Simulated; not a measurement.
Species: Th33+. Configuration: [Ar] 3d10 4s2 4p4 4d10 4f13 (not the ground configuration). Method: Dirac Kohn-Sham, BP86, spin-unpolarised, spherical densities, point nucleus; open shells are shared between the two j in proportion to 2j + 1; computed with a radial shooting solver on a logarithmic mesh with Libxc functionals.

Radial electron density D(r) = 4 pi r^2 rho(r):

r (bohr)  D(r) (e/bohr)
0.00156           36.45
0.001787          42.94
0.002031          49.81
0.002309          57.44
0.002624          65.80
0.002982          74.78
0.003389          84.25
0.003883          94.60
0.004413          104.3
0.005016          113.6
0.005701          121.9
0.006479          128.9
0.007364          134.1
0.008437          137.1
0.009589          137.4
0.0109            135.3
0.01239           131.5
0.01408           126.6
0.01613           122.0
0.01833           119.8
0.02083           121.0
0.02368           126.5
0.02691           136.2
0.03059           148.5
0.03505           161.3
0.03983           169.7
0.04527           171.6
0.05145           166.1
0.05848           155.4
0.06646           144.1
0.07614           137.8
0.08654           140.6
0.09836           150.3
0.1118            160.4
0.1271            162.8
0.1456            151.6
0.1654            131.3
0.188             110.8
0.2137            99.39
0.2429            99.55
0.2761            105.2
0.3163            106.0
0.3595            95.01
0.4086            73.85
0.4643            49.05
0.5278            27.54
0.5998            12.92
0.6872            4.666
0.781             1.435
0.8877           0.3480
1.009           0.06473
1.147          0.008904
1.303         0.0008674

D(r) has 4 maxima, at r = 0.00914, 0.0438, 0.122, 0.299 bohr, and minima at 0.0188, 0.0780, 0.226 bohr, inside which lie 2.07, 11.01, 30.84 electrons.

Time and hardware: the calculation behind this needed 0.13 s on one thread (processor not recorded).
